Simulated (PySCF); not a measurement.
Species: C7H6N2.
SMILES: `c1ccn2cncc2c1`

Method: PBE0-D3(BJ)/def2-SVP geometry optimisation, gas phase (PySCF 2.14.0).

Masses are those of the commonest isotopes; rigid-rotor values at the optimised geometry. 

Problem. What are A, B and C (GHz)?

Solution. Ia = 124.34, Ib = 299.64, Ic = 423.98 u·Å²; 505379 MHz·u·Å²/I gives 4064, 1687 and 1192 MHz, that is A = 4.0645, B = 1.6866, C = 1.1920 GHz.

Problem. Classify the top.

Solution. An asymmetric top; Ray's κ = -0.656.

Problem. What does the inertial defect say?

Solution. Planar: Δ = Ic − Ia − Ib = 0.00 u·Å². For a rigid frame Δ = −2 Σ m c², so it vanishes when all atoms lie in the ab plane; here none is more than 0.01 Å from it.

Problem. Which lines would a microwave search look for?

Solution. The dipole components are |μa| = 3.25 D, |μb| = 0.91 D, |μc| = 0.00 D; the mirror of this Cs structure is the ab plane, so μc vanishes by symmetry and there are no c-type lines. Intensities carry the squares of the components, which stand as 1.00 : 0.08 (a : b). Some lines, for components of 0.1 D or more:

```
type  branch         J(Ka,Kc)    MHz  lower level (cm⁻¹)
   a       Q  2(1,1) ← 2(1,2)   1484               0.351
   a       R  1(0,1) ← 0(0,0)   2879               0.000
   b       R  5(2,3) ← 4(3,2)   2961               1.754
   a       Q  4(1,3) ← 4(1,4)   4904               0.960
   a       R  2(1,2) ← 1(1,1)   5263               0.175
   b       Q  2(2,0) ← 2(1,1)   7203               0.400
   b       Q  2(2,1) ← 2(1,2)   8617               0.351
   a       R  3(2,1) ← 2(2,0)   8905               0.641
   b       R  5(1,4) ← 4(2,3)   9705               1.309
   a       R  4(1,4) ← 3(1,3)  10403               0.613
   b       Q  4(2,3) ← 4(1,4)  10457               0.960
   a       R  4(3,1) ← 3(3,0)  11673               1.366
   b       R  4(1,4) ← 3(0,3)  11842               0.565
   a       R  4(2,2) ← 3(2,1)  12085               0.938
   b       R  5(0,5) ← 4(1,4)  12336               0.960
   a       R  4(1,3) ← 3(1,2)  12345               0.712
   b       Q  3(3,1) ← 3(2,2)  13166               0.926
   a       R  5(4,2) ← 4(4,1)  14547               2.363
   a       R  5(3,3) ← 4(3,2)  14574               1.754
   b       Q  5(4,1) ← 5(3,2)  18077               2.245
   b       Q  4(4,0) ← 4(3,1)  18225               1.755
   b       R  3(3,1) ← 2(2,0)  21733               0.641
   b       R  3(3,0) ← 2(2,1)  21809               0.638
   b       Q  5(5,1) ← 5(4,2)  23484               2.848
   b       R  5(4,2) ← 4(3,1)  32772               1.755
   b       R  5(4,1) ← 4(3,2)  32818               1.754
```

Problem. Estimate the classical rotational partition function at 10 K, 50 K and 500 K.

Solution. Point group Cs, symmetry number σ = 1; q = (√π/σ)·√((kT/h)³/(ABC)), k/h = 20836.6 MHz/K: 1860 at 10 K, 20900 at 50 K, 659000 at 500 K.

Whether it is a minimum is left open (no frequencies). No vibrational averaging or centrifugal distortion is included, and the geometry carries the error of its method. Quadrupole hyperfine structure (14N) is left out.

Time: 62 s wall. Hardware: an Arm Neoverse V1 with one thread, on a shared host. This is the geometry optimisation.
